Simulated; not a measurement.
`F[SiH2][SiH](Cl)Cl` + H₂Se → `F[SiH2][SeH]` + dichlorosilane at 500 K and 1 bar (cleavage of the Si–Si bond).

Program: an electronic-structure code. Geometries: PBE0-D4/def2-TZVP. ΔE: electronic, gas phase. CCSD(T)/CBS is the MP2 limit (def2-TZVPP, def2-QZVPP) plus CCSD(T) − MP2 in def2-TZVPP, frozen cores. For Se outer-core shells are correlated without core-valence functions, which leaves a few kJ/mol of doubt a bond. Scalar relativity is left out up to krypton. One conformer a species, not always the lowest.

```
             species  CCSD(T)/CBS energy (Eh)  H − E (kJ/mol)  S (J/(mol·K))
`F[SiH2][SiH](Cl)Cl`              -1599.46845           133.3          442.0
                H₂Se              -2401.89790            53.1          237.8
      `F[SiH2][SeH]`              -2791.46485           106.4          348.1
        `Cl[SiH2]Cl`              -1209.93203            81.5          323.4
```

H − E and S are ideal-gas, rigid-rotor, harmonic terms from PBE0-D4/def2-TZVP, for one conformer and one mirror image of each species. 1 Eh = 2625.50 kJ/mol, R = 8.31446 J/(mol·K).

Question: By hand: ΔE, ΔH, ΔS and ΔG.

Answer: ΔE = (-2791.46485) + (-1209.93203) − (-1599.46845) − (-2401.89790) = -0.03053 Eh = -80.2 kJ/mol. Δ(H − E) = 106.4 + 81.5 − 133.3 − 53.1 = 1.5, so ΔH = -78.7 kJ/mol. ΔS = 348.1 + 323.4 − 442.0 − 237.8 = -8.3 J/(mol·K). ΔG = -78.7 − 500 × (-8.3)/1000 = -74.5 kJ/mol.

Question: By hand: the equilibrium constant, and the temperature at which ΔG would vanish if ΔH and ΔS stayed fixed.

Answer: log₁₀ K = −ΔG/(RT ln 10) = 7.8. ΔG = 0 at ΔH/ΔS = 9482 K, far beyond where these terms or the molecules hold.

The number of gas molecules stays the same, so ΔS is small and ΔH decides. A doubt of 5 kJ/mol in ΔE shifts log₁₀ K by 0.5 here. Other conformers and mirror images would add mixing entropy, several J/(mol·K) or more a flexible species. Modes under 60 cm⁻¹, often nearly free rotors, make the harmonic entropy too high. These are equilibria of isolated gas molecules and say nothing of rates. Largest T1 diagnostic: 0.011 (customary marks: 0.02 for closed shells, 0.045 for open ones).

Wall-clock times of runs on species here (3 to 8 atoms): PBE0-D4/def2-TZVPP single point (4 runs), 0.56 to 4.2 s each on 2 to 4 threads; CCSD(T)/def2-QZVPP single point, 7.5 s on 2 threads; MP2/def2-QZVPP single point (3 runs), 7.5 to 21 s each on 2 to 4 threads; PBE0-D4/def2-TZVP relaxation (4 runs), 3.7 to 28 s each on 2 to 4 threads; CCSD(T)/def2-TZVPP single point (4 runs), 1.4 to 60 s each on 2 to 4 threads; PBE0-D4/def2-TZVP vibrational analysis (4 runs), 4.5 to 92 s each on 2 to 4 threads. They ran on AMD EPYC 7R13 or Intel Xeon at 2.6 GHz (where recorded). Some hosts were shared, and the program was a development build.
